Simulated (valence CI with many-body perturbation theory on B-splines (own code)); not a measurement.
## Rg⁷⁹⁺: electric-dipole lines

Computed by configuration interaction combined with many-body perturbation theory (CI+MBPT): four valence electrons over a frozen Dirac-Fock core [Ar] 3d10, a basis of 11 s, 11 p, 9 d, 7 f, 5 g, 2 h, 1 i functions for each j, with the one-electron correlation potential Σ1 (screened to all orders), the two-electron term Σ2, the three-electron term Σ3, Breit, model QED; selected single and double excitations, second order for the rest (own B-spline code, finite nucleus).

The last digits are not significant, and no measured levels were compared; by estimate large intervals hold to a few tenths of a per cent, small ones and those within an open d or f shell to about a per cent. The start configuration was taken from a lighter ion of the sequence.

Lines 101 to 150 of 261 in falling wavelength, among levels below 2576.8 eV, chosen from the strongest by gf and those to the six lowest levels. Wavelengths and rates use the calculated energies. Electric multipoles are in the length gauge, E1 and E2 with the static RPA response of the core. Weak lines are less certain than strong ones. Lines between different terms over intervals too small for the method are left out, as are lines whose strength nearly cancels. The highest levels of a list are the least certain.

Levels are named by their leading jj configuration (3d3/2^4 stands for four electrons in 3d with j = 3/2), which in mixed levels can hold well under half, so a name can repeat and another be missing. Letters in brackets count levels of one name in rising energy.

```
λ vac (Å)                           Upper                       Lower   A (s⁻¹)  log gf  Branch %
    26.21  (4s 4p1/2 4p3/2 4d5/2) J=3 [d]  (4s 4p1/2 4p3/2^2) J=2 [b]  3.23e+12    0.37      14.7
    26.14  (4s 4p1/2 4p3/2 4d5/2) J=1 [b]      (4s 4p1/2 4p3/2^2) J=0  1.27e+12   -0.41      10.2
    26.08  (4s 4p1/2 4p3/2 4d5/2) J=3 [a]  (4s 4p1/2 4p3/2^2) J=2 [a]  2.44e+12    0.24      74.4
    26.05  (4s 4p1/2 4p3/2 4d5/2) J=2 [d]  (4s 4p1/2 4p3/2^2) J=2 [b]  3.77e+11   -0.72       1.4
    26.00  (4s 4p1/2 4p3/2 4d5/2) J=2 [d]  (4s 4p1/2 4p3/2^2) J=1 [a]  1.03e+12   -0.28       3.8
    25.88          (4s 4p1/2^2 4f5/2) J=2      (4s 4p1/2^2 4d3/2) J=2  2.03e+11   -0.99      10.7
    25.79          (4s^2 4p3/2 4d5/2) J=3          (4s^2 4p3/2^2) J=2  4.03e+12    0.45      99.3
    25.79  (4s 4p1/2 4p3/2 4d5/2) J=4 [c]      (4s 4p1/2 4p3/2^2) J=3  2.15e+12    0.29      13.0
    25.71          (4s 4p1/2^2 4f5/2) J=3      (4s 4p1/2^2 4d3/2) J=2  1.44e+12    0.00      89.9
    25.68  (4s 4p1/2 4p3/2 4d5/2) J=3 [b]  (4s 4p1/2 4p3/2^2) J=2 [a]  5.69e+11   -0.40       8.8
    25.62          (4s 4p1/2^2 4d5/2) J=2      (4s 4p1/2^2 4p3/2) J=2  2.74e+11   -0.87      12.7
    25.56  (4s 4p1/2 4p3/2 4d5/2) J=1 [a]  (4s 4p1/2 4p3/2^2) J=2 [a]  2.83e+11   -1.08      10.1
    25.52          (4s^2 4p1/2 4f5/2) J=3      (4s^2 4p1/2 4d3/2) J=2  1.50e+12    0.01      98.3
    25.48          (4s 4p1/2^2 4f5/2) J=2      (4s 4p1/2^2 4d3/2) J=1  1.50e+12   -0.14      79.4
    25.44          (4s^2 4p3/2 4d5/2) J=1          (4s^2 4p3/2^2) J=2  2.61e+11   -1.12       9.6
    25.07  (4s 4p1/2 4p3/2 4d5/2) J=3 [c]  (4s 4p1/2 4p3/2^2) J=2 [a]  7.48e+11   -0.31       2.7
    24.91  (4s 4p1/2 4p3/2 4d5/2) J=3 [d]      (4s 4p1/2 4p3/2^2) J=3  1.92e+11   -0.90       0.9
    24.89          (4s^2 4p1/2 4f5/2) J=2      (4s^2 4p1/2 4d3/2) J=2  2.08e+11   -1.01      14.1
    22.25          (4s^2 4p1/2 4f5/2) J=2      (4s 4p1/2^2 4p3/2) J=1  8.44e+10   -1.50       5.7
    21.79          (4s^2 4p1/2 4f5/2) J=3      (4s 4p1/2^2 4p3/2) J=2  7.47e+08   -3.43       0.0
    21.33          (4s^2 4p1/2 4f5/2) J=2      (4s 4p1/2^2 4p3/2) J=2  4.52e+07   -4.81       0.0
    19.99              (4s^2 4p3/2^2) J=2      (4s^2 4p1/2 4d3/2) J=2  3.07e+09   -3.04       7.1
    19.71          (4s^2 4p1/2 4f7/2) J=3      (4s 4p1/2^2 4p3/2) J=2  2.08e+09   -3.07       0.2
    18.25              (4s^2 4p3/2^2) J=2      (4s 4p1/2^2 4p3/2) J=1  1.30e+10   -2.49      30.2
    17.84              (4s^2 4p3/2^2) J=0      (4s 4p1/2^2 4p3/2) J=1  9.13e+09   -3.36      50.2
    17.63              (4s^2 4p3/2^2) J=2      (4s 4p1/2^2 4p3/2) J=2  3.98e+09   -3.03       9.3
    12.65          (4s 4p1/2^2 4f5/2) J=2      (4s^2 4p1/2 4p3/2) J=2  3.07e+10   -2.43       1.6
    12.60          (4s 4p1/2^2 4f5/2) J=3      (4s^2 4p1/2 4p3/2) J=2  6.69e+09   -2.95       0.4
    12.56          (4s 4p1/2^2 4f5/2) J=2      (4s^2 4p1/2 4p3/2) J=1  5.68e+09   -3.17       0.3
    11.87          (4s 4p1/2^2 4f7/2) J=3      (4s^2 4p1/2 4p3/2) J=2  2.14e+09   -3.50       0.3
    11.78           (4p1/2^2 4p3/2^2) J=2      (4s^2 4p1/2 4d3/2) J=2  1.30e+09   -3.87       0.0
    11.39      (4s 4p1/2 4p3/2^2) J=2 [a]      (4s^2 4p1/2 4p3/2) J=2  5.64e+10   -2.26       0.8
    11.38  (4s 4p1/2 4p3/2 4d5/2) J=2 [a]      (4s^2 4p1/2 4d5/2) J=2  3.80e+12   -0.43      68.8
    11.37  (4s 4p1/2 4p3/2 4d3/2) J=1 [a]      (4s^2 4p1/2 4d3/2) J=2  3.09e+11   -1.75      39.6
    11.36  (4s 4p1/2 4p3/2 4d3/2) J=2 [a]      (4s^2 4p1/2 4d3/2) J=2  1.08e+12   -0.98      19.3
    11.32      (4s 4p1/2 4p3/2^2) J=2 [a]      (4s^2 4p1/2 4p3/2) J=1  6.61e+12   -0.20      98.9
    11.31  (4s 4p1/2 4p3/2 4d3/2) J=3 [a]      (4s^2 4p1/2 4d3/2) J=2  5.90e+11   -1.10      46.5
    11.24  (4s 4p1/2 4p3/2 4d5/2) J=3 [b]      (4s^2 4p1/2 4d5/2) J=3  4.29e+12   -0.25      66.6
    11.22          (4s 4p1/2 4p3/2^2) J=3      (4s^2 4p1/2 4p3/2) J=2  5.58e+12   -0.13      98.7
    11.19  (4s 4p1/2 4p3/2 4d5/2) J=4 [b]      (4s^2 4p1/2 4d5/2) J=3  4.17e+12   -0.15      77.1
    11.17  (4s 4p1/2 4p3/2 4d5/2) J=2 [b]      (4s^2 4p1/2 4d5/2) J=3  4.23e+12   -0.40      57.9
    11.16           (4p1/2^2 4p3/2^2) J=2      (4s 4p1/2^2 4p3/2) J=1  1.29e+13    0.08      54.9
    11.12  (4s 4p1/2 4p3/2 4d5/2) J=3 [c]      (4s^2 4p1/2 4d5/2) J=3  7.70e+11   -1.00       2.8
    11.10       (4p1/2^2 4p3/2 4d3/2) J=2      (4s 4p1/2^2 4d3/2) J=2  4.40e+12   -0.39      43.1
    11.09  (4s 4p1/2 4p3/2 4d5/2) J=3 [c]      (4s^2 4p1/2 4d5/2) J=2  2.54e+13    0.52      92.6
    11.08  (4s 4p1/2 4p3/2 4d5/2) J=4 [c]      (4s^2 4p1/2 4d5/2) J=3  1.43e+13    0.38      86.5
    11.06          (4s 4p1/2 4p3/2^2) J=0      (4s^2 4p1/2 4p3/2) J=1  1.27e+13   -0.63     100.0
    11.04  (4s 4p1/2 4p3/2 4d5/2) J=1 [b]      (4s^2 4p1/2 4d5/2) J=2  1.01e+13   -0.26      80.8
    11.04  (4s 4p1/2 4p3/2 4d3/2) J=1 [d]      (4s^2 4p1/2 4d3/2) J=1  1.59e+13   -0.06      23.5
    11.03       (4p1/2^2 4p3/2 4d3/2) J=2      (4s 4p1/2^2 4d3/2) J=1  5.43e+12   -0.31      53.2
```

Problem. How does gf follow from A for the line at 11.08 Å?

Solution. gf = 1.4992 × (2J+1)_upper × A / σ², with σ = 9022608 cm⁻¹ and 2J+1 = 9: gf = 2.37.

Run time: the run behind this took 3.5 min of wall time on one thread of Arm Neoverse V1. The host was shared with other jobs.
